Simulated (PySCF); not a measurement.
**Radial density of At³⁺ (astatine, charge +3)**

LC-wPBE, [Xe] 4f14 5d10 6s2 6p2, high-spin 3P determinant. All numbers are calculated (PySCF 2.14, scalar relativity by spin-free X2C-1e, in x2c-TZVPPall with one added diffuse shell each of s, p, d, f type (12s8p7d4f, 99 functions)).

| r (bohr) | 4πr²ρ (e/bohr) | 4πr²(ρα − ρβ) |
| --- | --- | --- |
| 0.0120 | 119.6 | 0.0083 |
| 0.0202 | 105.5 | 0.0243 |
| 0.0340 | 143.4 | 0.0339 |
| 0.0573 | 153.6 | -0.0003 |
| 0.0963 | 132.4 | 0.0310 |
| 0.162 | 136.0 | 0.0194 |
| 0.273 | 95.03 | 0.0973 |
| 0.458 | 71.38 | -0.0003 |
| 0.771 | 29.65 | 0.2408 |
| 1.30 | 12.11 | 0.2343 |
| 2.18 | 2.867 | 1.2354 |
| 3.67 | 0.2034 | 0.1658 |
| 6.17 | 0.0009643 | 0.0008 |

Densities and radii are taken from the X2C orbitals without a picture-change correction, which distorts them close to the nucleus.

Spin-orbit coupling is strong in this species (close to jj coupling), so the high-spin LS determinant is a model state, not a physical level.
